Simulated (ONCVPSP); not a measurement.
# Building the ONCV potential for radium (Ra) (PBE, scalar-relativistic).

Ra, optimised norm-conserving Vanderbilt (ONCV), made with ONCVPSP 4.0.1 (PBE, scalar-relativistic). Core [Xe] 4f14 5d10, reference 6s2 6p6 7s1.75 7p0.25. Waves: 6s+7s: rc 2.75 bohr, ncon 4, nbas 9, qcut 5.2 1/bohr, 2 projectors; 6p+7p: rc 3.40 bohr, ncon 5, nbas 8, qcut 5.1 1/bohr, 3 projectors, debl 3.3 Ha; d scattering state at 0.02 Ha: rc 2.75 bohr, ncon 5, nbas 8, qcut 4.1 1/bohr, local. Local part: the d channel. Core correction: Teter function, fcfact 5.5, rcfact 1.5.

In the d channel the program set the typed energies aside and used 0.050 Ha.

All-electron outer shells of the reference configuration (PBE, scalar-relativistic, ld1.x):

```csv
shell,level (eV),outermost node (bohr),outermost maximum (bohr)
5d,-69.57,0.46,0.88
6s,-35.33,0.86,1.53
6p,-16.93,0.98,1.84
7s,-3.48,2.00,4.05
7p,-1.18,2.56,5.74
```

Calculated quality:

| Property | Result |
| --- | --- |
| Cutoffs needed | 8.1 Ha and 9.7 Ha (the cutoffs (Ha) at which the residual kinetic energy of the hardest occupied pseudo-wave falls to 1 and 0.1 mHa per electron) |
| Ghost test | no bound ghost flagged; GHOST(+) flagged for s at 330.2 eV |
| Largest excitation error | -18 meV (all-electron minus pseudo) for 6s2 6p6 7s0 7p0, out of 4 test configurations |
| rms error of d²Exc/dni dnj | 3.58 mHa without and 1.97 mHa with the model core |

Generation and tests took about 4.6 s on one core of a shared server CPU.
